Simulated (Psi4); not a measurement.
Intended: C2H8AsGa (SMILES [CH3][Ga]([CH3])[AsH2]), singlet, geometry from GFN2-xTB (such geometries of metal compounds can be far from the true shape), MN15/STO-3G (Psi4).

The Psi4 input:
```
memory 2 GB

molecule mol {
0 1
Ga
C  1 2.059098
H  2 1.095409 1 111.073187
H  2 1.094643 3 106.967521 1 121.998843
H  2 1.095857 4 107.775700 3 -115.512332
C  1 2.059126 2 117.723659 4 -56.193163
H  6 1.095563 1 111.012173 2 -65.666731
H  6 1.095911 7 107.605431 1 122.317841
H  6 1.094563 7 106.981339 8 115.631069
As 1 2.469894 2 121.139395 4 125.723030
H  10 1.511813 1 86.597791 2 133.637945
H  10 1.511797 11 89.054219 1 86.662588
}

set {
  basis sto-3g
  reference rks
  docc [43, 1]
}

energy('mn15')
print_variables()
```

The log (banner, timings and long lists left out):

```
   => Loading Basis Set <=

    Name: STO-3G
    Role: ORBITAL
    Keyword: BASIS

Traceback (most recent call last):
  File "psi4", line 375, in <module>
  File "<string>", line 34, in <module>
  File "site-packages/psi4/driver/driver.py", line 533, in energy
  File "site-packages/psi4/driver/procrouting/proc.py", line 2760, in run_scf
  File "site-packages/psi4/driver/procrouting/proc.py", line 1939, in scf_helper
  File "site-packages/psi4/driver/procrouting/proc.py", line 1438, in scf_wavefunction_factory

RuntimeError:
Fatal Error: Input DOCC array has the wrong dimensions
The most recent 5 function calls were:

psi::PsiException::PsiException(std::__cxx11::basic_string<char, std::char_traits<char>, std::allocator<char> >, char const*, int)

Printing out the relevant lines from the Psithon --> Python processed input file:
    ""","mol")
    core.IO.set_default_namespace("mol")
    core.set_global_option("BASIS", "sto-3g")
    core.set_global_option("REFERENCE", "rks")
    core.set_global_option("DOCC", [43, 1])
--> energy('mn15')
    print_variables()

!----------------------------------------------------------------------------------!
!                                                                                  !
! Fatal Error: Input DOCC array has the wrong dimensions                           !
! The most recent 5 function calls were:                                           !
! psi::PsiException::PsiException(std::__cxx11::basic_string<char,                 !
!     std::char_traits<char>, std::allocator<char> >, char const*, int)            !
!                                                                                  !
!----------------------------------------------------------------------------------!
```

Task: Find the mistake and give the fix.

Result: docc doesn't fit the electrons and irreps. The program stops before any SCF cycle: `Fatal Error: Input DOCC array has the wrong dimensions`. Mend: drop docc.
```diff
   reference rks
-  docc [43, 1]
 }
```
The mended run converges to -4187.91492 Eh.
